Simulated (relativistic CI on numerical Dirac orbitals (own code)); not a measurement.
# Line list: Electric-dipole lines, Fl71+

Computed by Dirac-Coulomb-Breit CI, KLI orbitals optimised for each configuration, a model potential for QED, unscaled Slater integrals (own radial code, finite nucleus).

Configuration list (outside the closed core [Ar] 3d10): 4s2.4p6.4d7, 4s2.4p6.4d6.4f, 4s2.4p5.4d8, 4s2.4p5.4d7.4f, 4s.4p6.4d8, 4s.4p6.4d7.4f, 4s2.4p6.4d6.5s, 4s2.4p6.4d5.4f.5s, 4s2.4p6.4d6.5p, 4s2.4p5.4d7.5s, 4s2.4p6.4d6.5f, 4s2.4p6.4d5.5s.5p, 4s2.4p6.4d6.6s, 4p6.4d8.4f, 4s.4p6.4d7.5s, 4p6.4d9, 4p5.4d10, 4p5.4d9.4f, 4s2.4p6.4d5.5s2, 4s2.4p6.4d4.4f.5s2, 4s2.4p5.4d5.4f.5s2, 4s.4p6.4d5.4f.5s2, 4p6.4d8.5s, 4p5.4d9.5s, 4p5.4d8.4f.5s, 4p6.4d7.5s2, 4p6.4d6.4f.5s2, 4p5.4d8.5s2, 4p5.4d7.4f.5s2. Double excitations out of closed p, d and f shells are left out; levels of such configurations are missing from the list, as are those of other unlisted configurations, and high levels can miss mixing partners.

```
λ vac (nm)                    Lower                          Upper   A (s⁻¹)        gf  Branching (%)
    1.9726   4s2.4p6.4d7 4F_9/2 [1]   4s2.4p6.4d6.4f 2F°_7/2 [144]  2.05e+12  9.58e-01           69.8
    1.9753   4s2.4p6.4d7 4F_9/2 [1]   4s2.4p6.4d6.4f 2F°_7/2 [142]  4.93e+12  2.31e+00           35.5
    1.9780   4s2.4p6.4d7 2P_3/2 [2]   4s2.4p6.4d6.4f 2P°_3/2 [157]  3.91e+12  9.18e-01           21.7
    1.9952   4s2.4p6.4d7 4F_7/2 [4]   4s2.4p6.4d6.4f 2D°_5/2 [286]  5.37e+12  1.92e+00           48.6
    1.9999   4s2.4p6.4d7 2D_5/2 [3]   4s2.4p6.4d6.4f 2P°_3/2 [157]  1.41e+13  3.38e+00           78.2
    2.0053   4s2.4p6.4d7 4F_9/2 [1]   4s2.4p6.4d6.4f 4D°_7/2 [131]  9.46e+12  4.56e+00           76.3
    2.0091   4s2.4p6.4d7 4P_5/2 [7]   4s2.4p6.4d6.4f 4P°_3/2 [302]  1.51e+13  3.65e+00           92.1
    2.0119   4s2.4p6.4d7 4F_7/2 [4]   4s2.4p6.4d6.4f 2F°_7/2 [275]  2.87e+12  1.40e+00           23.1
    2.0137   4s2.4p6.4d7 4F_7/2 [4]   4s2.4p6.4d6.4f 2F°_7/2 [272]  2.46e+12  1.20e+00           27.5
    2.0163   4s2.4p6.4d7 2P_3/2 [2]   4s2.4p6.4d6.4f 2P°_1/2 [140]  1.44e+13  1.75e+00           99.9
    2.0183   4s2.4p6.4d7 2D_5/2 [3]   4s2.4p6.4d6.4f 2D°_5/2 [148]  1.22e+13  4.49e+00           91.0
    2.0195   4s2.4p6.4d7 4F_9/2 [1]   4s2.4p6.4d6.4f 4F°_9/2 [123]  1.43e+13  8.76e+00           99.9
    2.0260   4s2.4p6.4d7 4P_5/2 [7]   4s2.4p6.4d6.4f 2D°_5/2 [286]  3.86e+12  1.43e+00           34.9
    2.0269   4s2.4p6.4d7 4F_9/2 [5]   4s2.4p6.4d6.4f 2F°_7/2 [275]  4.48e+12  2.21e+00           36.0
    2.0287   4s2.4p6.4d7 4F_9/2 [5]   4s2.4p6.4d6.4f 2F°_7/2 [272]  3.55e+12  1.75e+00           39.6
    2.0289   4s2.4p6.4d7 2P_3/2 [2]   4s2.4p6.4d6.4f 2P°_3/2 [134]  8.85e+12  2.18e+00           83.9
    2.0290   4s2.4p6.4d7 4F_9/2 [5]   4s2.4p6.4d6.4f 2G°_9/2 [271]  2.72e+12  1.68e+00           27.3
    2.0297   4s2.4p6.4d7 2D_5/2 [3]   4s2.4p6.4d6.4f 2F°_7/2 [142]  8.86e+12  4.38e+00           63.9
    2.0318   4s2.4p6.4d7 4F_9/2 [5]  4s2.4p6.4d6.4f 2H°_11/2 [270]  1.69e+12  1.26e+00           17.4
    2.0371   4s2.4p6.4d7 2P_3/2 [2]   4s2.4p6.4d6.4f 2D°_5/2 [132]  9.65e+12  3.60e+00           94.7
    2.0373  4s2.4p6.4d7 2D_3/2 [12]   4s2.4p6.4d6.4f 2F°_5/2 [323]  9.08e+12  3.39e+00           88.2
    2.0381  4s2.4p6.4d7 2F_5/2 [11]   4s2.4p6.4d6.4f 2G°_7/2 [304]  4.45e+12  2.22e+00           51.5
    2.0441  4s2.4p6.4d7 2F_7/2 [10]   4s2.4p6.4d6.4f 2G°_9/2 [291]  4.77e+12  2.99e+00           61.8
    2.0450   4s2.4p6.4d7 4F_7/2 [4]   4s2.4p6.4d6.4f 4D°_7/2 [248]  2.61e+12  1.31e+00           29.0
    2.0460   4s2.4p6.4d7 4F_9/2 [1]  4s2.4p6.4d6.4f 4G°_11/2 [109]  1.05e+13  7.87e+00          100.0
    2.0502  4s2.4p6.4d7 2H_11/2 [9]   4s2.4p6.4d6.4f 2G°_9/2 [271]  3.66e+12  2.30e+00           36.7
    2.0531  4s2.4p6.4d7 2H_11/2 [9]  4s2.4p6.4d6.4f 2H°_11/2 [270]  8.02e+12  6.08e+00           82.5
    2.0544  4s2.4p6.4d7 2H_11/2 [9]  4s2.4p6.4d6.4f 2I°_13/2 [269]  4.55e+12  4.03e+00          100.0
    2.0562   4s2.4p6.4d7 4P_3/2 [6]   4s2.4p6.4d6.4f 2F°_5/2 [257]  5.18e+12  1.97e+00           63.4
    2.0576   4s2.4p6.4d7 4F_7/2 [4]   4s2.4p6.4d6.4f 4G°_9/2 [243]  5.86e+12  3.72e+00           80.7
    2.0615   4s2.4p6.4d7 2D_5/2 [3]   4s2.4p6.4d6.4f 4D°_7/2 [131]  2.88e+12  1.47e+00           23.2
    2.0625  4s2.4p6.4d7 2H_11/2 [9]  4s2.4p6.4d6.4f 2I°_13/2 [260]  5.32e+12  4.75e+00          100.0
    2.0684   4s2.4p6.4d7 4F_9/2 [5]  4s2.4p6.4d6.4f 4G°_11/2 [246]  4.33e+12  3.33e+00           83.5
    2.0692  4s2.4p6.4d7 2F_7/2 [10]   4s2.4p6.4d6.4f 2F°_7/2 [275]  3.82e+12  1.96e+00           30.7
    2.0714  4s2.4p6.4d7 2F_7/2 [10]   4s2.4p6.4d6.4f 2G°_9/2 [271]  3.47e+12  2.23e+00           34.8
    2.0774   4s2.4p6.4d7 4P_5/2 [7]   4s2.4p6.4d6.4f 4D°_7/2 [248]  4.52e+12  2.34e+00           50.4
    2.0792   4s2.4p6.4d7 4F_9/2 [5]  4s2.4p6.4d6.4f 6G°_11/2 [242]  3.46e+12  2.69e+00           86.7
    2.3174  4s2.4p6.4d7 2H_9/2 [15]      4s2.4p5.4d8 2G°_7/2 [348]  3.63e+12  2.34e+00           98.9
    2.5795  4s2.4p6.4d7 2H_9/2 [15]   4s2.4p6.4d6.4f 2H°_9/2 [337]  2.24e+12  2.23e+00           67.3
    2.6019   4s2.4p6.4d7 4F_9/2 [5]  4s2.4p6.4d6.4f 2H°_11/2 [171]  1.03e+12  1.25e+00           57.3
    2.6108   4s2.4p6.4d7 4P_5/2 [7]   4s2.4p6.4d6.4f 4D°_7/2 [176]  2.50e+12  2.04e+00           91.6
    2.6170  4s2.4p6.4d7 2H_9/2 [15]  4s2.4p6.4d6.4f 2I°_11/2 [330]  2.12e+12  2.61e+00           98.6
    2.6324  4s2.4p6.4d7 2F_7/2 [10]   4s2.4p6.4d6.4f 2G°_9/2 [179]  1.73e+12  1.79e+00           83.5
    2.6414  4s2.4p6.4d7 2H_11/2 [9]  4s2.4p6.4d6.4f 2I°_13/2 [170]  1.86e+12  2.72e+00          100.0
    2.6528   4s2.4p6.4d7 4F_9/2 [1]   4s2.4p6.4d6.4f 4G°_11/2 [40]  1.53e+12  1.94e+00          100.0
```

Terms are leading LS components. Brackets give the number of a level in order of energy, since labels repeat. The list gives strong lines, with weight on those to low levels, without lines whose two gauges differ by over a factor of 2.5, among the lowest 400 of 10512 levels, so that lines to higher ones, which can be the strongest, are missing. Levels whose partners in the same complex of configurations lie outside the list can be far off, and so can their lines. Rates are taken at the computed energies, electric ones in the length gauge.

At this charge energies of transitions that change n are usually good to better than 1 %, and those within a shell (Δn = 0) to a few per cent.

LS names give the leading component of a level, which can be under half, so a name can repeat, a term be missing and a line seem to break the LS rules.

The calculation behind this took 15 s (wall time) on one thread of Arm Neoverse V2. The host was shared, so the time is rough.
